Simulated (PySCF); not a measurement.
Several molecules and their computed UV-vis stick spectra, shuffled. Level of theory: TDDFT CAM-B3LYP/def2-SVPD, vertical, gas phase, core orbitals frozen in the response in PySCF 2.14.0, density-fitted response routines. Geometries: PBE0-D3(BJ)/def2-SVP; one conformer of each isolated species. Triplets are in the Tamm–Dancoff approximation. Relativistic effects are left out although some hold elements past zinc. Ions are computed without counter-ions or solvent.

A. `Nc1cccnc1`
B. `c1ccn([P+]2(C=C2)C)c1`
C. `C=[CH][AlH2-][NH3+]`
D. `Pc1ccccc1`
E. `[SeH][SiH2]C1CCC1`

Lowest singlet levels (six at most, fewer where fewer were computed) with oscillator strengths:

1. 259 nm (f 0.068); 247 nm (f 0.005); 219 nm (f 0.093); 214 nm (f 0.043); 213 nm (f 0.052); 187 nm (f 0.001); T1 3.70 eV
2. 218 nm (f 0.008); 200 nm (f 0.024); 191 nm (f 0.147); 188 nm (f 0.004); 177 nm (f 0.136); 171 nm (f 0.037); T1 4.18 eV
3. 233 nm (f 0.005); 217 nm (f 0.037); 182 nm (f 0.012); 176 nm (f 0.013); 172 nm (f 0.057); 169 nm (f 0.009); T1 4.89 eV
4. 265 nm (f 0.006); 239 nm (f 0.007); 234 nm (f 0.022); 206 nm (f 0.010); 202 nm (f 0.277); 183 nm (f 0.005); T1 3.68 eV
5. 240 nm (f 0.000); 221 nm (f 0.201); 201 nm (f 0.021); 198 nm (f 0.041); 188 nm (f 0.386); 179 nm (f 0.088)

Problem. Which spectrum belongs to which structure?

Solution. 1 = A, 2 = C, 3 = E, 4 = B, 5 = D.
- A: S1 at 4.78 eV, HOMO→LUMO (92%); Löwdin shares by element: HOMO carbon 45% or more, nitrogen 26% or more (atoms not listed hold the other 29%); LUMO carbon 52% or more, nitrogen 22% or more (atoms not listed hold the other 27%); HOMO -7.47 and LUMO 0.42 eV.
- B: S1 at 4.69 eV, HOMO→LUMO (99%); Löwdin shares by element: HOMO carbon 84% or more (atoms not listed hold the other 16%); LUMO carbon 77% or more, phosphorus 7%, hydrogen 5% or more; HOMO -11.81 and LUMO -4.78 eV.
- C: S1 at 5.69 eV, HOMO→LUMO (24%), HOMO→LUMO+1 (22%), HOMO-1→LUMO+1 (22%); Löwdin shares by element: HOMO carbon 62%, aluminium 14%, hydrogen 9% or more; LUMO aluminium 29%, hydrogen 29% or more, nitrogen 15% (atoms not listed hold the other 27%); HOMO -8.55 and LUMO 0.20 eV.
- D: S1 at 5.17 eV, HOMO→LUMO+1 (68%), HOMO-1→LUMO (27%); Löwdin shares by element: HOMO carbon 38% or more, phosphorus 33% (atoms not listed hold the other 30%); LUMO carbon 60% or more (atoms not listed hold the other 40%); HOMO -7.89 and LUMO 0.51 eV; point group Cs, 1 of its 6 listed states under f = 0.0005.
- E: S1 at 5.31 eV, HOMO→LUMO (47%), HOMO→LUMO+1 (34%); Löwdin shares by element: HOMO selenium 74%, silicon 10%, hydrogen 6% or more, carbon 4% or more; LUMO selenium 50%, hydrogen 22% or more, silicon 13% (atoms not listed hold the other 16%); HOMO -8.11 and LUMO 0.69 eV.
A and B have S1 within 0.10 eV of each other; their strongest listed levels stand at 5.65 eV (f 0.093) and 6.14 eV (f 0.277).
D and E have S1 within 0.15 eV of each other; their strongest listed levels stand at 6.60 eV (f 0.386) and 7.21 eV (f 0.057).

Timing: 5 timed runs behind this (TDDFT CAM-B3LYP/def2-SVPD; inputs of 12 to 18 atoms) took 35 s to 4.5 min of wall time each (median 85 s), on one thread of Arm Neoverse V1 (where recorded). Some hosts were shared, so the times are rough.
